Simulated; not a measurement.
Consider the formal exchange of groups at a Zn–C bond: `[NH2][Zn][CH2]O` + `[F][AlH2]` → `[NH2][Zn][AlH][F]` + CH₃OH.

Gas-phase electronic energies from the program, PBE0-D4/def2-TZVP geometries. CCSD(T)/CBS adds triple-zeta CCSD(T) − MP2 to the extrapolated MP2 energy (def2 sets, frozen cores). This one scheme is used for every species. Functionals use def2-TZVPP. B3LYP here is the variant with VWN-RPA as its local correlation; programs differ in this. Scalar relativity is left out up to krypton. One conformer a species, not always the lowest.

(1) Is it downhill or uphill in electronic energy at CCSD(T)/CBS, and by how much? (Estimate.)

(2) What do these levels give: B3LYP-D4, BHLYP-D4, ωB97M-V, CAM-B3LYP, LC-ωPBE, SCS-MP2/def2-TZVPP? (An estimate is asked.)

Largest T1 diagnostic among the species: 0.016.

Results:

(1) The calculation gave: Downhill: ΔE = -70.0 kJ/mol.

(2) Computed: B3LYP-D4 -74.2, BHLYP-D4 -78.0, ωB97M-V -70.2, CAM-B3LYP -71.5, LC-ωPBE -70.0, SCS-MP2/def2-TZVPP -63.9 kJ/mol.

In def2-TZVPP, CCSD(T) changes the Hartree–Fock value by +16.1 kJ/mol (the triples alone add +1.8 kJ/mol) and MP2 by +23.9 kJ/mol. Leaving LDA and LC-ωPBE aside and taking each functional with its dispersion term where it has one, the values, not all of them listed here, spread over 9.5 kJ/mol, from HSE06-D4 to B97M-V. LDA lies +6.3 kJ/mol from PBE without D4. From BLYP to BHLYP (50 % exact exchange), in def2-TZVPP and without D4, ΔE moves by −3.8 kJ/mol.

Wall times of runs on species here (4 to 9 atoms): BHLYP-D4/def2-TZVPP single point (4 runs), 0.3 to 4.8 s each; B3LYP-D4/def2-TZVPP single point (4 runs), 0.45 to 7.5 s each; B97M-V/def2-TZVPP single point (4 runs), 0.9 to 13 s each; PBE0-D4/def2-TZVP vibrational analysis (4 runs), 3 s to 2.5 min each. They ran on 2 to 4 threads of Arm Neoverse V1 or Arm Neoverse V2 (where recorded). Some hosts were shared with other jobs. The program was a development build.
